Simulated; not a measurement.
(1) Predict a relaxed structure of nido-2,3-C2B4H8 (Et for H, site b on B) (C₄H₁₂B₄), charge 0, singlet, at PBE-D4/def2-SVP.

Results:

(1) 
```xyz
20

C     2.504    0.098    0.222
B     1.383    0.261    1.261
B     0.566   -0.466   -1.272
B    -0.127   -0.061    0.340
B     1.106    0.966   -0.356
C     2.080   -0.281   -1.090
H     3.508    0.532    0.361
H     1.437    0.791    2.344
H    -0.056   -0.544   -2.304
C    -1.642    0.217    0.739
C    -2.682   -0.547   -0.092
H    -1.811    1.311    0.635
H    -1.790    0.007    1.820
H    -3.720   -0.296    0.208
H    -2.586   -0.319   -1.173
H    -2.566   -1.646    0.018
H     1.045    2.129   -0.668
H     2.764   -0.133   -1.942
H     0.566   -0.774    1.304
H     0.021   -1.249   -0.357
```
 This is one stationary point.

The PBE-D4/def2-SVP relaxation behind this (20 atoms in its input) took 24 s of wall time on one NVIDIA H100 GPU, with 2 threads of AMD EPYC 7R13. The host and GPU were shared, so the time is rough. The program was a development build.
